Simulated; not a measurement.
Ra LXIX, 20 electrons, occupied as [Ar] 3d2 (the NIST ground configuration). Method: Dirac Kohn-Sham, exchange-only PBE, spin-unpolarised, spherical densities, finite nucleus; open shells fill j = l - 1/2 first; Fermi nuclear charge, rms radius 5.7211 fm; computed with a radial shooting solver on a logarithmic mesh with Libxc functionals.

Normalised radial functions P(r) = r R(r) (large component), r in bohr:

| r | 3p1/2 | 3p3/2 | 3d3/2 |
|---|---|---|---|
| 0.000973 | 0.0816 | 0.0104 | 0.0002 |
| 0.001351 | 0.1120 | 0.0190 | 0.0005 |
| 0.00186 | 0.1543 | 0.0341 | 0.0010 |
| 0.002582 | 0.2171 | 0.0614 | 0.0021 |
| 0.003556 | 0.3061 | 0.1078 | 0.0043 |
| 0.004936 | 0.4386 | 0.1885 | 0.0093 |
| 0.006798 | 0.6223 | 0.3176 | 0.0201 |
| 0.009362 | 0.8715 | 0.5178 | 0.0431 |
| 0.013 | 1.1917 | 0.8141 | 0.0937 |
| 0.0179 | 1.5239 | 1.1824 | 0.1956 |
| 0.02484 | 1.7607 | 1.5608 | 0.4001 |
| 0.03421 | 1.6693 | 1.7364 | 0.7581 |
| 0.0475 | 0.9699 | 1.3998 | 1.3362 |
| 0.06541 | -0.3893 | 0.3187 | 2.0581 |
| 0.09007 | -1.9917 | -1.3126 | 2.6874 |
| 0.125 | -2.9044 | -2.6402 | 2.7940 |
| 0.1722 | -2.4221 | -2.6168 | 2.1185 |
| 0.239 | -1.1377 | -1.4400 | 1.0231 |
| 0.3292 | -0.2736 | -0.4093 | 0.2771 |
| 0.457 | -0.0248 | -0.0454 | 0.0310 |

3p1/2: eigenvalue -9153.1 eV, 1 radial node at r = 0.0604 bohr, <r> = 0.140 bohr, 90 % of the charge inside 0.210 bohr. 3p3/2: eigenvalue -8346.4 eV, 1 radial node at r = 0.0700 bohr, <r> = 0.154 bohr, 90 % of the charge inside 0.229 bohr. 3d3/2: eigenvalue -7992.9 eV, 0 radial nodes, <r> = 0.132 bohr, 90 % of the charge inside 0.202 bohr.

Timing: the run behind this took 0.05 s (wall time) on one thread (processor not recorded).
